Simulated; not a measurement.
Geometry optimisation, RKS PBE0-D4/def2-SVP.

The input (input.yaml):

```yaml
crystal:
  periodic: [false, false, false]
  atoms:
    - { symbol: Si, position_ang: [-1.5222, 0.9187, 1.119] }
    - { symbol: "N", position_ang: [-0.4353, 0.8644, -0.1595] }
    - { symbol: C, position_ang: [0.7997, 0.1304, -0.1283] }
    - { symbol: Si, position_ang: [0.7493, -1.7174, -0.3813] }
    - { symbol: S, position_ang: [1.8776, 0.7845, -1.4806] }
    - { symbol: H, position_ang: [-0.8612, 1.5521, 2.2687] }
    - { symbol: H, position_ang: [-2.0313, -0.3984, 1.4003] }
    - { symbol: H, position_ang: [-1.30836, 0.55026, -0.62928] }
    - { symbol: H, position_ang: [-0.19, 1.8432, -0.3641] }
    - { symbol: H, position_ang: [1.3707, 0.3297, 0.844] }
    - { symbol: H, position_ang: [1.9984, -2.3897, -0.3308] }
    - { symbol: H, position_ang: [0.0427, -2.0378, -1.663] }
    - { symbol: H, position_ang: [-0.1809, -2.3211, 0.6936] }
    - { symbol: H, position_ang: [0.9866, 0.5362, -2.4377] }
basis:
  gaussian: { orbitals: def2-SVP }
hamiltonian:
  xc: pbe0
  dispersion: d4
relax:
  f_tol: 0.02
  max_steps: 50
```

Command:

```bash
$ dft run input.yaml --threads 2 --pin off --max-ram 3072MiB --backend cpu --events-out ev --progress --plain --runs-dir out
```

Where does it end, and by what steps?

The forces met the threshold. After 15 steps the energy has fallen by 2.506 eV; H6 moved furthest, 0.99 Å.

```csv
step,energy less start (eV),largest force component (eV/Å),accepted
0,0.0000,5.609,yes
1,-1.5517,3.411,yes
2,-2.1902,1.701,yes
3,-2.3524,0.821,yes
4,-2.4425,0.316,yes
5,-2.4466,0.313,yes
6,-2.4661,0.105,yes
7,-2.4712,0.066,yes
8,-2.4795,0.131,yes
9,-2.4838,0.302,yes
10,-2.4955,0.181,yes
11,-2.5053,0.059,yes
12,-2.5057,0.049,yes
13,-2.5055,0.067,no
14,-2.5063,0.036,yes
15,-2.5064,0.011,yes
```

```xyz
14
Properties=species:S:1:pos:R:3
Si -1.814 0.815 1.288
N -0.486 1.073 -0.224
C 0.775 0.313 -0.185
Si 0.524 -1.595 -0.117
S 1.915 0.799 -1.526
H -0.635 0.584 2.247
H -1.886 -0.667 0.877
H -1.000 0.845 -1.080
H -0.275 2.072 -0.304
H 1.295 0.606 0.741
H 1.839 -2.165 -0.536
H -0.499 -1.931 -1.155
H 0.166 -2.129 1.221
H 1.376 0.025 -2.496
```

Whether the end is a true minimum wasn't checked by a vibrational analysis.

The run took 46 s on 2 threads of Intel(R) Xeon(R) 6975P-C (Granite Rapids), with other jobs on the host, peak memory 0.34 GiB.
